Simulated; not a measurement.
A set of 12 reactions (ligand exchange), with CCSD(T)/CBS values in kJ/mol:

```tsv
reaction	ΔE
`[CH3][GaH][O]CO` + `C[SeH]` → `[CH3][GaH][Se]C` + `OCO`	-37.8
`C[SiH]([AlH2])N[SiH3]` + H–F → `C[SiH](F)N[SiH3]` + `[AlH3]`	-149.1
`CC(F)BF` + `O[SiH2]S` → `O[SiH2]SBF` + `CCF`	-82.3
`[CH3][In]([NH2])[TeH]` + CH₃OH → `C[O][In]([CH3])[NH2]` + H₂Te	103.1
`[BH2][SnH2][C]#C` + `F[SiH2][SeH]` → `B[Se][SiH2]F` + `C#[C][SnH3]`	-94.4
`CCBN[SiH3]` + H₂S → `[SiH3]NBS` + `CC`	-74.7
`[NH2][GeH2][NH][SiH](N)F` + `[NH2][GeH2][NH2]` → `[NH2][GeH2][NH][GeH2][NH2]` + `N[SiH](N)F`	1.7
`C[SiH](O)Br` + NH₃ → `C[SiH](N)O` + HBr	46.6
`[BH2][AlH][CH3]` + `[CH3][Al]([CH3])[NH2]` → `B[NH][Al]([CH3])[CH3]` + `[CH3][AlH2]`	-162.5
`Cl[CH](Cl)[InH2]` + `[SiH3]N[SiH3]` → `[SiH3][N]([SiH3])[InH2]` + `ClCCl`	-63.7
`C[SiH2][SiH2]O` + H₂S → `O[SiH2][SiH2]S` + CH₄	-69.1
`SC[SiH2]S` + `O[SiH](F)F` → `F[SiH](F)O[SiH2]S` + CH₃SH	-109.1
```

Computed with an electronic-structure code on PBE0-D4/def2-TZVP structures; ΔE is electronic, products minus reactants. CCSD(T)/CBS adds triple-zeta CCSD(T) − MP2 to the extrapolated MP2 energy (def2 sets, frozen cores). This one scheme is used for every species. DFT in def2-TZVPP. Elements past krypton have def2 core potentials. For Br, Ga, Ge, In, Se, Sn, Te outer-core shells are correlated without core-valence functions, which leaves a few kJ/mol of doubt a bond. Scalar relativity is left out up to krypton. One conformer a species, not always the lowest. Close contacts that the SMILES don't draw, and that count in the energies: O···Ga 2.20 Å in `[CH3][GaH][O]CO`; H···Al 2.00 Å in `C[SiH]([AlH2])N[SiH3]`.

Q: Give the mean, mean absolute and largest difference (level minus CCSD(T)/CBS, kJ/mol) for: PBE0-D4, ωB97X-V, B2PLYP, PBE, r2SCAN, PBE0, HF/def2-TZVPP, MP2/def2-TZVPP, SCS-MP2/def2-TZVPP, HF/def2-QZVPP, MP2/def2-QZVPP, SCS-MP2/def2-QZVPP, HF/CBS(def2), CCSD/CBS(def2). (Estimate.)

A: The calculation gave: 
| level | mean | mean absolute | largest |
| --- | --- | --- | --- |
| PBE0-D4 | 2.2 | 5.5 | 20.2 |
| ωB97X-V | 0.0 | 3.1 | -7.3 |
| B2PLYP | -2.9 | 4.3 | -15.5 |
| PBE | 2.4 | 6.3 | 21.1 |
| r2SCAN | -1.1 | 3.1 | 7.6 |
| PBE0 | 2.0 | 4.8 | 14.2 |
| HF/def2-TZVPP | -5.3 | 10.0 | -50.5 |
| MP2/def2-TZVPP | -2.2 | 3.9 | -10.5 |
| SCS-MP2/def2-TZVPP | -2.8 | 4.6 | -15.3 |
| HF/def2-QZVPP | -5.7 | 10.4 | -52.8 |
| MP2/def2-QZVPP | -2.1 | 3.8 | -9.1 |
| SCS-MP2/def2-QZVPP | -2.7 | 3.5 | -15.3 |
| HF/CBS(def2) | -5.8 | 10.5 | -53.2 |
| CCSD/CBS(def2) | -0.1 | 2.3 | -7.1 |

The largest T1 diagnostic in the set is 0.015, for `[SiH3][N]([SiH3])[InH2]` (customary mark 0.02).

CCSD(T)/CBS is a level of theory with its own doubt, and the functionals carry their triple-zeta basis error, so these figures describe this set and don't rank the functionals.

Wall times of runs on species here (2 to 15 atoms): PBE0-D4/def2-TZVPP single point (47 runs), 0.15 to 9 s each on 2 to 4 threads, plus one NVIDIA H100 GPU for 4 of the runs; CCSD(T)/def2-QZVPP single point (15 runs), 0.75 s to 6.2 min each on 2 to 4 threads, plus one NVIDIA H100 GPU for 3 of the runs; PBE0-D4/def2-TZVP relaxation (47 runs), 0.6 to 86 s each on 2 to 4 threads, plus one NVIDIA H100 GPU for 5 of the runs; PBE0-D4/def2-TZVP vibrational analysis (36 runs), 1.2 s to 3.6 min each on 2 to 4 threads, plus one NVIDIA H100 GPU for 2 of the runs. They ran on various AMD EPYC, Arm Neoverse and Intel Xeon processors (where recorded). Some hosts and some GPUs were shared with other jobs. The program was a development build.
